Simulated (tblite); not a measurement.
C5H6O3Si.
Structure used (GFN2-xTB), in Å, numbered top down from 1:
```xyz
15
C5H6O3Si angstrom
O      0.5878    1.6385    0.8591
C      1.4096    0.9596    0.2917
C      1.0119   -0.2739   -0.4429
C      0.3092   -1.2377    0.5163
C     -0.9516   -0.5789    1.0627
O     -1.4109   -0.8495    2.1414
Si    -1.6195    0.6517   -0.2579
C     -0.0847    0.2976   -1.3763
O      0.0881    0.4661   -2.5478
H      2.4707    1.2519    0.2601
H      1.8377   -0.7322   -0.9885
H     -0.0097   -2.1287   -0.0321
H      0.9675   -1.5560    1.3267
H     -2.7757    0.0643   -0.9445
H     -1.8346    2.0353    0.1101
```

Method: GFN2-xTB as coded in tblite; computed harmonic values from a numerical Hessian at the method's own geometry, unscaled. Against measured fundamentals such values can be off by several per cent, at times by over 20. Modes of hydrogen on silicon can be 10 to 20 % off. One conformer, not necessarily the lowest.

Harmonic wavenumbers (cm⁻¹): 72.4, 99.1, 128.8, 183.4, 252.7, 332.5, 355.3, 381.0, 400.6, 413.6, 481.7, 529.3, 593.0, 611.4, 624.5, 667.0, 737.5, 798.8, 856.2, 886.4, 955.9, 967.3, 1030.7, 1081.0, 1105.6, 1179.2, 1230.6, 1281.6, 1333.5, 1434.1, 1699.0, 1763.6, 1804.5, 2241.8, 2404.0, 2834.2, 2957.5, 2983.6, 2987.9.

A = 2021, B = 1371, C = 1186 MHz; mass 142.009 u (most abundant isotopes); point group C1, symmetry number 1.

Question: What is the zero-point energy?

Answer: Half the sum of the wavenumbers: 21340 cm⁻¹ = 61.02 kcal/mol.

Question: Entropy at 273.15 K, 1 bar (ideal gas, RRHO, classical rotation)?

Answer: Translation 40.35, rotation 28.71, vibration 21.75: S = 90.8 cal/(mol K).

Question: And Cp and H(273.15 K) − H(0)?

Answer: Cp = 34.26 cal/(mol K), of which vibrations give 26.31 (their classical limit is 39 R = 77.5); H(273.15 K) − H(0) = 5.57 kcal/mol without the zero-point energy, 3.40 from vibrations.

Question: How do the functions run with temperature in this model?

Answer: 
| T (K) | S (cal/(mol K)) | Cp (cal/(mol K)) | H − H(0) (kcal/mol) | G − H(0) (kcal/mol) | ln q(vib) |
| --- | --- | --- | --- | --- | --- |
| 150 | 74.3 | 21.7 | 2.11 | -9.04 | 1.98 |
| 250 | 87.9 | 32.1 | 4.80 | -17.17 | 4.15 |
| 298.15 | 93.9 | 36.5 | 6.46 | -21.54 | 5.26 |
| 400 | 105.8 | 44.7 | 10.61 | -31.72 | 7.63 |
| 600 | 126.3 | 56.3 | 20.80 | -55.00 | 12.23 |
| 900 | 151.3 | 66.7 | 39.40 | -96.80 | 18.60 |

q(vib) and H(0) count from the zero-point level.

Question: What must be added to the electronic energy to get the Gibbs energy at 273.15 K and 1 bar?

Answer: ZPE + [H(273.15 K) − H(0)] − T·S = 61.02 + 5.57 − 24.81 = 41.78 kcal/mol.

Question: Blend soft modes into free rotors: weight 1/[1 + (100 cm⁻¹/ν̃)⁴] for the oscillator and the rest for a rotor with moment μB/(μ + B), μ = h/(8π²ν), B = 10⁻⁴⁴ kg m². What vibrational entropy results?

Answer: 20.78 cal/(mol K) in place of 21.75, which changes −T·S at 273.15 K by +0.26 kcal/mol.

Question: Which modes carry the vibrational entropy at 273.15 K?

Answer: 72.4 cm⁻¹: 3.91; 99.1 cm⁻¹: 3.30; 128.8 cm⁻¹: 2.80; 183.4 cm⁻¹: 2.13; 252.7 cm⁻¹: 1.56; 332.5 cm⁻¹: 1.11 cal/(mol K); the other 33 give 6.93 together.

Hindered rotation and anharmonicity are outside this model. Other conformers, if any are populated, would add a mixing term that is left out. The structure is chiral; the term R ln 2 for an equal mix with its mirror image is left out.

On one thread of an Intel Xeon at 2.70 GHz, no GPU, shared host with 64 logical CPUs at a one-minute load of 62, this took 0.72 s of wall time. The figure is for the frequency step alone.
